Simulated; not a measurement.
A set of 12 reactions (group exchange), with CCSD(T)/CBS values in kJ/mol:

```
                                                                                       reaction      ΔE
                                                        `N#C/C=C/F` + `C#C` → `C#CC#N` + `C=CF`     1.5
                                        `CN(C)C(=O)C(C)(C)C` + `CC` → `CCC(=O)N(C)C` + `CC(C)C`   -14.4
                                    `C[Si](C)(O)[SiH3]` + `C#CN` → `C[Si](C)(N)O` + `C#C[SiH3]`  -173.7
                                   `C[SiH](O)Cl` + `Cl[SiH2]Cl` → `O[SiH](Cl)[SiH](Cl)Cl` + CH₄    12.4
                            `[F][AlH][O][SiH3]` + `CC(C)CF` → `F[CH2][AlH][O][SiH3]` + `CC(C)F`   258.2
                            `NC([SiH3])[SeH]` + `[SeH][SnH3]` → `[SeH][SnH2][SeH]` + `NC[SiH3]`  -128.5
`C[N]([SiH3])[GeH3]` + `C=C[SiH](O)O[SiH2]O` → `C=C[Si@@H](O)O[Si@@H](C)O` + `[SiH3][NH][GeH3]`   -93.2
                                    `O/C=C/[SiH2]Cl` + `O[SiH3]` → `O/C=C/[SiH2]O` + `[SiH3]Cl`    -1.8
                                     `C[NH][GaH][SH]` + `C#CC#CC` → `C#[C][GaH][SH]` + `CC#CNC`    65.9
                      `NC([SiH3])N[SiH3]` + `OC([SiH3])S` → `OC([SiH3])([SiH3])S` + `NCN[SiH3]`   -34.3
                                  `BC(=N)CS` + `[CH3][AlH][CH3]` → `B[CH2][AlH][CH3]` + `N=CCS`   -32.7
                                  `NC(F)[SiH2]Cl` + `C=C[SiH3]` → `[SiH3]/C=C\[SiH2]Cl` + `NCF`   -19.0
```

Gas-phase electronic energies from the program, PBE0-D4/def2-TZVP geometries. CBS: MP2 limit from def2 TZ/QZ plus the TZ coupled-cluster correction, frozen cores. This one scheme is used for every species. Double bonds are as drawn, so ΔE can hold a change between cis and trans. Functionals use def2-TZVPP. B3LYP here is the variant with VWN-RPA as its local correlation; programs differ in this. Elements past krypton have def2 core potentials. For Ga, Ge, Se, Sn outer-core shells are correlated without core-valence functions, which leaves a few kJ/mol of doubt a bond. Scalar relativity is left out up to krypton. Each species was taken in one conformer, which may not be the lowest. Close contacts that the SMILES don't draw, and that count in the energies: S···B 2.14 Å in `BC(=N)CS`.

(1) Give the mean, mean absolute and largest difference (level minus CCSD(T)/CBS, kJ/mol) for: PBE0-D4, B3LYP-D4, ωB97X-V, ωB97M-V, B2PLYP, PBE, r2SCAN, B3LYP, HF/def2-TZVPP, MP2/def2-TZVPP, SCS-MP2/def2-TZVPP, CCSD/def2-TZVPP, MP2/def2-QZVPP, MP2/CBS(def2). (Estimate.)

The largest T1 diagnostic in the set is 0.015, for `C#CC#N` (customary mark 0.02).

CCSD(T)/CBS is a level of theory with its own doubt, and the functionals carry their triple-zeta basis error, so these figures describe this set and don't rank the functionals.

Answers

(1) The program gave:
| level | mean | mean absolute | largest |
| --- | --- | --- | --- |
| PBE0-D4 | 1.0 | 7.5 | 34.1 |
| B3LYP-D4 | -0.4 | 5.7 | 18.4 |
| ωB97X-V | 0.4 | 5.4 | 17.1 |
| ωB97M-V | -0.1 | 4.5 | -12.3 |
| B2PLYP | -0.6 | 3.5 | -7.7 |
| PBE | 1.7 | 11.9 | 42.3 |
| r2SCAN | 0.7 | 6.8 | 18.6 |
| B3LYP | -1.5 | 6.9 | -19.0 |
| HF/def2-TZVPP | -6.5 | 11.1 | -34.1 |
| MP2/def2-TZVPP | 1.5 | 4.6 | 13.0 |
| SCS-MP2/def2-TZVPP | 0.4 | 3.8 | -8.3 |
| CCSD/def2-TZVPP | -0.1 | 3.1 | -8.4 |
| MP2/def2-QZVPP | 1.0 | 4.4 | 13.9 |
| MP2/CBS(def2) | 0.5 | 4.8 | 13.4 |

Wall-clock times of runs on species here (4 to 24 atoms): PBE0-D4/def2-TZVPP single point (48 runs), 0.25 to 20 s each on 2 to 5 threads, plus one NVIDIA H100 GPU for 8 of the runs; wB97X-V/def2-TZVPP single point (48 runs), 0.75 to 31 s each on 2 to 5 threads, plus one NVIDIA H100 GPU for 8 of the runs; wB97M-V/def2-TZVPP single point (48 runs), 0.9 to 39 s each on 2 to 5 threads, plus one NVIDIA H100 GPU for 8 of the runs; MP2/def2-QZVPP single point (42 runs), 3.5 to 84 s each on 2 to 5 threads, plus one NVIDIA H100 GPU for 8 of the runs; PBE0-D4/def2-TZVP relaxation (48 runs), 0.85 s to 3 min each on 2 to 5 threads, plus one NVIDIA H100 GPU for 8 of the runs; PBE0-D4/def2-TZVP vibrational analysis (30 runs), 1.7 s to 9.5 min each on 2 to 4 threads. They ran on various AMD EPYC, Arm Neoverse and Intel Xeon processors (where recorded). Some hosts and some GPUs were shared with other jobs. The program was a development build.
